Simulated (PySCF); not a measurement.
Structure with atom numbers: `[CH3:1][O:2][SiH2:3][GeH3:4]`; H(Xn) means a hydrogen on atom n.

Geometry: PBE0-D3(BJ)/def2-SVP; GIAO shifts from PySCF 2.14, gas phase, non-relativistic, averaged over equivalent atoms.

At PBE0/pcSseg-1 (139 basis functions, 22 s wall time on 1 thread of an Arm Neoverse N1, shared host):
```csv
atoms,δ (ppm)
C1,56.6
O2,-8.9
Si3,-9.9
Ge4,-349.0
H(Si3),5.23
H(C1),3.59
H(Ge4),3.48
```

Chemical shifts δ = σref − σ; TMS for 13C (σref 184.41), 29Si (σref 351.99), 1H (σref 31.27); 17O (σref 334.56) against H2O; 73Ge (σref 1330.28) vs GeMe4, all at this level.

Q: Predict the values at KT3/pcSseg-2 on the same geometry.

A: 
```
 atoms  δ at KT3/pcSseg-2  change
    C1               58.6    +2.0
    O2                4.4   +13.3
   Si3              -14.2    -4.3
   Ge4             -341.1    +7.9
H(Si3)               5.31   +0.08
 H(C1)               3.62   +0.03
H(Ge4)               3.38   -0.10
```

Chemical shifts δ = σref − σ; 13C (σref 181.31), 29Si (σref 358.24), 1H (σref 31.35) against TMS; H2O for 17O (σref 323.80); 73Ge (σref 1335.29) vs GeMe4, all at this level.

The largest change is at O2 (oxygen bonded to C, Si). Cost: 290 basis functions, 73 s wall time on 1 thread of an Arm Neoverse N1, shared host.

Relativistic effects, spin–orbit coupling among them, are left out; they matter for Ge and for the light atoms bonded to it. Experimental scales use liquid or dissolved standards, which lie at an offset from isolated H2O (liquid H2O: subtract about 36 ppm).
